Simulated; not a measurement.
The numbers below are computed, except where a source is named.
All-electron atom: Pa2+ in [Rn] 5f2 6d1 (the NIST ground configuration).

Level of theory: scalar-relativistic Kohn-Sham, SCAN, spin-polarised, spherical densities, finite nucleus; open shells are filled with parallel spins first (spin-orbit coupling, left out, can overturn this in heavy ions); meta-GGA in the generalised Kohn-Sham scheme; Fermi nuclear charge, rms radius 5.6995 fm (a radial shooting solver on a logarithmic mesh with Libxc functionals).

Energy parts (eV):
| part | energy |
|---|---|
| total | -739988.41 |
| kinetic | 865385.19 |
| electron-nucleus | -1867679.02 |
| Hartree | 274927.47 |
| exchange-correlation | -12622.05 |

Orbitals (lengths in bohr, moments of r in powers of bohr):
| orbital | occ. | eigenvalue (eV) | <r^2> | <r> | <1/r> |
|---|---|---|---|---|---|
| 1s down | 1 | -113025.1 | 0.0002701 | 0.01388 | 120.2 |
| 1s up | 1 | -113025.1 | 0.0002701 | 0.01388 | 120.2 |
| 2s up | 1 | -21091.61 | 0.004038 | 0.05824 | 28.36 |
| 2s down | 1 | -21091.59 | 0.004038 | 0.05824 | 28.36 |
| 2p up | 3 | -17595.60 | 0.003591 | 0.05412 | 23.82 |
| 2p down | 3 | -17595.58 | 0.003591 | 0.05412 | 23.82 |
| 3s up | 1 | -5330.200 | 0.02584 | 0.1502 | 10.47 |
| 3s down | 1 | -5330.051 | 0.02584 | 0.1502 | 10.47 |
| 3p up | 3 | -4352.588 | 0.02761 | 0.1542 | 9.187 |
| 3p down | 3 | -4352.421 | 0.02761 | 0.1542 | 9.187 |
| 3d up | 5 | -3485.379 | 0.02302 | 0.1403 | 8.526 |
| 3d down | 5 | -3485.229 | 0.02302 | 0.1403 | 8.526 |
| 4s up | 1 | -1365.718 | 0.1197 | 0.3258 | 4.558 |
| 4s down | 1 | -1365.577 | 0.1197 | 0.3258 | 4.557 |
| 4p up | 3 | -1044.938 | 0.1392 | 0.3502 | 4.027 |
| 4p down | 3 | -1044.806 | 0.1392 | 0.3502 | 4.027 |
| 4d up | 5 | -714.9786 | 0.1526 | 0.3641 | 3.635 |
| 4d down | 5 | -714.8185 | 0.1525 | 0.3641 | 3.635 |
| 4f up | 7 | -364.7516 | 0.1540 | 0.3624 | 3.286 |
| 4f down | 7 | -364.5106 | 0.1539 | 0.3623 | 3.286 |
| 5s up | 1 | -311.2808 | 0.5218 | 0.6835 | 2.035 |
| 5s down | 1 | -310.8487 | 0.5212 | 0.6832 | 2.036 |
| 5p up | 3 | -213.2536 | 0.6624 | 0.7685 | 1.762 |
| 5p down | 3 | -212.6061 | 0.6610 | 0.7676 | 1.764 |
| 5d up | 5 | -107.7549 | 0.9353 | 0.9075 | 1.455 |
| 5d down | 5 | -106.6527 | 0.9332 | 0.9060 | 1.459 |
| 6s up | 1 | -59.3570 | 2.538 | 1.507 | 0.8723 |
| 6s down | 1 | -58.7137 | 2.586 | 1.521 | 0.8628 |
| 6p up | 3 | -35.8197 | 3.866 | 1.855 | 0.6946 |
| 6p down | 3 | -35.1031 | 3.810 | 1.843 | 0.6978 |
| 5f up | 2 | -15.5552 | 2.919 | 1.538 | 0.8701 |
| 6d up | 1 | -14.4423 | 8.664 | 2.760 | 0.4555 |

The highest occupied level is 6d up at -14.442 eV. The electron density at the nucleus is 6.295e+06 e/bohr^3 (large components only).

Empty levels of this run are not shown, since the potential may be unsettled where no density lies.

The calculation behind this took 0.34 s (wall time) on one thread (processor not recorded).
